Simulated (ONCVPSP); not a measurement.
## Plane-wave convergence, ONCV potential for francium

| Property | Result |
| --- | --- |
| Element | francium (Fr) |
| Generator | ONCVPSP 4.0.1 |
| Type | optimised norm-conserving Vanderbilt (ONCV) |
| Functional | PBE |
| Relativity | scalar-relativistic |
| Frozen core | [Xe] 4f14 5d10 |
| Valence charge | 9 |
| Reference configuration | 6s2 6p6 7s1 |
| Partial waves | 6s+7s: rc 2.80 bohr, ncon 4, nbas 8, qcut 3.3 1/bohr, 2 projectors; 6p: rc 2.95 bohr, ncon 4, nbas 8, qcut 4 1/bohr, 2 projectors, debl 3.1 Ha; d scattering state at 0.02 Ha: rc 2.65 bohr, ncon 4, nbas 8, qcut 3.4 1/bohr, 2 projectors, debl 0.4 Ha |
| Local potential | polynomial inside 2.35 bohr (lpopt 5, dvloc0 0 Ha) |
| Core correction | Teter function, fcfact 2.5, rcfact 1.15 |

Problem. For each optimised wave give the share of its norm inside rc, the residual kinetic energy above qcut (Ha) and the cutoffs (Ha) for errors of 10, 1, 0.1 and 0.01 mHa per electron.

Solution.

```tsv
wave	norm inside rc	residual KE	10 mHa	1 mHa	0.1 mHa	0.01 mHa
6s	0.949	1.9e-04	1.7	4.3	8.8	22.2
7s	0.051	1.3e-04	1.2	3.7	5.8	17.7
6p	0.829	8.2e-06	2.2	3.4	6.4	7.8
p projector 2	0.194	4.2e-04	6.2	7.5	20.3	31.1
d projector 1	0.150	1.4e-05	1.7	2.5	3.6	6.1
d projector 2	0.198	2.6e-04	2.2	3.3	22.1	41.7
```

The occupied waves need 4.3 Ha and 8.8 Ha for 1 and 0.1 mHa. Note: no bound ghost flagged; GHOST(+) flagged for s at 59.3 eV.

Time and hardware: the ONCVPSP run behind this took 4.5 s of wall time on one thread (processor not recorded).
